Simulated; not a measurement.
Ds I, configuration [Rn] 5f14 6d9.5 7s0.5 (fractional occupations, a model configuration). Calculated with a radial shooting solver on a logarithmic mesh with Libxc functionals: scalar-relativistic Kohn-Sham, MS2 meta-GGA, spin-polarised, spherical densities, finite nucleus; open shells are filled with parallel spins first (spin-orbit coupling, left out, can overturn this in heavy ions); meta-GGA in the generalised Kohn-Sham scheme; Fermi nuclear charge, rms radius 6.05 fm (estimated from 0.836 A^(1/3) + 0.57 fm).

Unscreened Slater integrals over Kohn-Sham orbitals (hartree). They are taken over the spin-up orbitals.

\begin{tabular}{lr}
integral & value \\ \hline
F0(6d,6d) & 0.46414 \\
F2(6d,6d) & 0.23900 \\
F4(6d,6d) & 0.15720 \\
F0(6d,7s) & 0.38114 \\
G2(6d,7s) & 0.14032 \\
F0(6d,6p) & 0.55252 \\
F2(6d,6p) & 0.25779 \\
G1(6d,6p) & 0.28137 \\
G3(6d,6p) & 0.17606 \\
F0(6d,5f) & 0.59640 \\
F2(6d,5f) & 0.16492 \\
F4(6d,5f) & 0.079954 \\
G1(6d,5f) & 0.056012 \\
G3(6d,5f) & 0.049391 \\
G5(6d,5f) & 0.039562 \\
F0(7s,7s) & 0.33922 \\
F0(7s,6p) & 0.41844 \\
G1(7s,6p) & 0.043840 \\
F0(7s,5f) & 0.43685 \\
G3(7s,5f) & 0.016454 \\
F0(6p,6p) & 0.72964 \\
F2(6p,6p) & 0.39966 \\
F0(6p,5f) & 0.85635 \\
F2(6p,5f) & 0.34649 \\
G2(6p,5f) & 0.17098 \\
G4(6p,5f) & 0.13527 \\
F0(5f,5f) & 1.2003 \\
F2(5f,5f) & 0.61072 \\
F4(5f,5f) & 0.40664 \\
F6(5f,5f) & 0.30198 \\
\end{tabular}

Derived for the open shells (J is the average intra-shell exchange parameter used in DFT+U). 6d: Racah B = F2/49 - 5 F4/441 = 0.003095 hartree, C = 35 F4/441 = 0.01248 hartree, C/B = 4.03, F4/F2 = 0.658, J = (F2 + F4)/14 = 0.02830 hartree.

Cost: the run behind this took 0.36 s of wall time on one thread (processor not recorded).
